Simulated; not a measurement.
A set of 12 reactions (atomization), with CCSD(T)/CBS values in kJ/mol:

```csv
reaction,ΔE
`FB(F)[CH2][SbH2]` → B• + C• + 2 F• + 4 H• + Sb•,3340.4
`C=C(C)[SiH2][SiH3]` → 3 C• + 10 H• + 2 Si•,5361.4
`[Cu][I]` → Cu• + I•,311.9
`[AlH2]/[N]=C\[SeH]` → Al• + C• + 4 H• + N• + Se•,2546.1
`[BH2][Ge]([F])([F])[AlH2]` → Al• + B• + 2 F• + Ge• + 4 H•,2734.4
`OB([SiH3])C(F)Cl` → B• + C• + Cl• + F• + 5 H• + O• + Si•,3884.5
`Cl[SiH2]B1CN1` → B• + C• + Cl• + 5 H• + N• + Si•,3543.3
`OC1N[B]1[GeH3]` → B• + C• + Ge• + 6 H• + N• + O•,3816.4
`[NH2][GeH2][OH]` → Ge• + 5 H• + N• + O•,2549.0
`C[Se][AsH2]` → As• + C• + 5 H• + Se•,2400.5
`NC1NC[SiH2]1` → 2 C• + 8 H• + 2 N• + Si•,4619.8
`NCO[SiH](O)F` → C• + F• + 6 H• + N• + 2 O• + Si•,4732.7
```

Computed with an electronic-structure code on PBE0-D4/def2-TZVP structures; ΔE is electronic, products minus reactants. CBS: MP2 limit from def2 TZ/QZ plus the TZ coupled-cluster correction, frozen cores. This one scheme is used for every species, atoms too. DFT in def2-TZVPP. B3LYP here is the variant with VWN-RPA as its local correlation; programs differ in this. No spin–orbit coupling; open shells (•) take unrestricted orbitals. Spin–orbit coupling would lower the free atoms: a little for Al, B, C, Cl, F, O, Si; clearly for Ge, Se; strongly for I. Elements past krypton have def2 core potentials. For As, Ge, I, Sb, Se outer-core shells are correlated without core-valence functions, so the limit isn't a true one: a few kJ/mol of doubt a bond, and 10 to 20 or more in all where bonds break to atoms. Scalar relativity is left out up to krypton. Each species was taken in one conformer, which may not be the lowest. Close contacts that the SMILES don't draw, and that count in the energies: Si···N 2.37 Å in `NC1NC[SiH2]1`.

Problem. Give the mean, mean absolute and largest difference (level minus CCSD(T)/CBS, kJ/mol) for: PBE-D4, r2SCAN-D4, PBE0-D4, B3LYP-D4, ωB97M-V, B2PLYP, PBE, PBE0, HF/def2-TZVPP, MP2/def2-TZVPP, CCSD(T)/def2-TZVPP, HF/def2-QZVPP, SCS-MP2/def2-QZVPP, HF/CBS(def2). (An estimate is asked.)

Solution. The calculation gave: 
```
             level    mean  mean absolute  largest
            PBE-D4    58.8           61.4    116.3
         r2SCAN-D4     4.7           17.9     32.7
           PBE0-D4    -7.1           23.5    -55.1
          B3LYP-D4    -2.9           16.3    -35.8
           ωB97M-V     4.0           14.9     37.1
            B2PLYP   -40.9           40.9    -66.8
               PBE    39.3           45.4     92.3
              PBE0   -23.7           28.5    -73.2
     HF/def2-TZVPP  -957.0          957.0  -1431.0
    MP2/def2-TZVPP   -43.9           43.9   -110.3
CCSD(T)/def2-TZVPP   -93.0           93.0   -147.9
     HF/def2-QZVPP  -951.6          951.6  -1422.4
SCS-MP2/def2-QZVPP     8.6           14.5     36.9
      HF/CBS(def2)  -950.8          950.8  -1421.0
```

The largest T1 diagnostic in the set is 0.022, for Cu• (customary mark 0.045).

CCSD(T)/CBS is a level of theory with its own doubt, and the functionals carry their triple-zeta basis error, so these figures describe this set and don't rank the functionals.

Wall-clock times of runs on species here (2 to 15 atoms): PBE-D4/def2-TZVPP single point (12 runs), 1.1 to 3.9 s each; r2SCAN-D4/def2-TZVPP single point (12 runs), 1.9 to 7.5 s each; B97M-V/def2-TZVPP single point (9 runs), 3.4 to 15 s each; wB97M-V/def2-TZVPP single point (12 runs), 4.1 to 18 s each; PBE0-D4/def2-TZVP relaxation (12 runs), 7 s to 3.8 min each; CCSD(T)/def2-TZVPP single point (11 runs), 55 s to 18 min each. They ran on 2 to 4 threads of various AMD EPYC, Arm Neoverse and Intel Xeon processors (where recorded). Some hosts were shared with other jobs. The program was a development build.
